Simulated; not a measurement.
Reaction (formal exchange of groups at the Al–C bond): `[NH2][AlH][CH2][SiH2]Cl` + `[SiH3][SiH2]Cl` → `[NH2][AlH][SiH2][SiH2]Cl` + `C[SiH2]Cl`

Program: an electronic-structure code. Geometries: PBE0-D4/def2-TZVP. ΔE: electronic, gas phase. CCSD(T)/CBS is the MP2 limit (def2-TZVPP, def2-QZVPP) plus CCSD(T) − MP2 in def2-TZVPP, frozen cores. DFT in def2-TZVPP. B3LYP here is the variant with VWN-RPA as its local correlation; programs differ in this. Each species was taken in one conformer, which may not be the lowest.

`[NH2][AlH][CH2][SiH2]Cl`:

```xyz
12

N     1.732    1.038    0.848
Al    0.689    1.217   -0.561
C    -0.521   -0.242   -1.058
Si   -1.327   -1.158    0.324
Cl    0.118   -2.083    1.489
H     1.754    0.222    1.438
H     2.385    1.732    1.175
H     0.758    2.566   -1.387
H     0.036   -0.966   -1.666
H    -1.310    0.166   -1.703
H    -2.081   -0.245    1.221
H    -2.233   -2.247   -0.121
```

`[SiH3][SiH2]Cl`:

Z-matrix (Å, degrees):
```
Si
Si 1 2.338
H 1 1.486 2 109.6
H 1 1.488 2 109.6 3 119.9
H 1 1.486 2 109.6 3 -120.2
Cl 2 2.065 1 108.7 3 60.2
H 2 1.485 1 111.8 3 -58.6
H 2 1.485 1 111.9 3 179.0
```

`[NH2][AlH][SiH2][SiH2]Cl`:

Cartesian coordinates in Å:
```
N 0.653 2.225 -0.222
Al -0.616 1.386 -1.113
Si -1.161 -0.869 -0.320
Si 0.658 -1.760 0.842
Cl 1.235 -0.394 2.298
H 0.993 3.152 -0.423
H 1.122 1.842 0.584
H -1.291 2.112 -2.350
H -1.485 -1.824 -1.422
H -2.321 -0.876 0.620
H 1.833 -1.960 -0.046
H 0.380 -3.034 1.552
```

`C[SiH2]Cl`:

Z-matrix (Å, degrees):
```
C
Si 1 1.857
H 1 1.092 2 110.8
H 1 1.094 2 110.0 3 119.8
H 1 1.092 2 110.8 3 -120.4
Cl 2 2.062 1 109.6 3 60.1
H 2 1.483 1 111.6 3 178.7
H 2 1.483 1 111.5 3 -58.5
```

```tsv
level	ΔE (kJ/mol)
B3LYP-D4	-6.5
CCSD/def2-TZVPP	-4.5
```

(1) What does CCSD(T)/CBS give? (An estimate is asked.)

Largest T1 diagnostic among the species: 0.013.

Results:

(1) The calculation gave: -4.8 kJ/mol. The listed levels differ from it by -1.7, 0.3 kJ/mol.

From PBE to PBE0 (25 % exact exchange), in def2-TZVPP and without D4, ΔE moves by +3.5 kJ/mol.

CCSD(T)/CBS has its own doubt, a few kJ/mol and more with outer-core shells, so smaller differences from it don't rank the levels.

Wall times of runs on species here (8 to 12 atoms): PBE0-D4/def2-TZVPP single point (4 runs), 2.5 to 6 s each on 2 to 4 threads; B3LYP-D4/def2-TZVPP single point (4 runs), 3.8 to 8.5 s each on 2 to 4 threads; MP2/def2-QZVPP single point (4 runs), 12 to 34 s each on 2 to 4 threads; PBE0-D4/def2-TZVP relaxation (4 runs), 17 to 61 s each on 2 to 4 threads; PBE0-D4/def2-TZVP vibrational analysis (2 runs), 69 to 74 s each on 2 threads; CCSD(T)/def2-TZVPP single point (4 runs), 23 s to 4.3 min each on 2 to 4 threads. They ran on Arm Neoverse V1 or Intel Xeon Platinum 8488C (where recorded). Some hosts were shared with other jobs. The program was a development build.
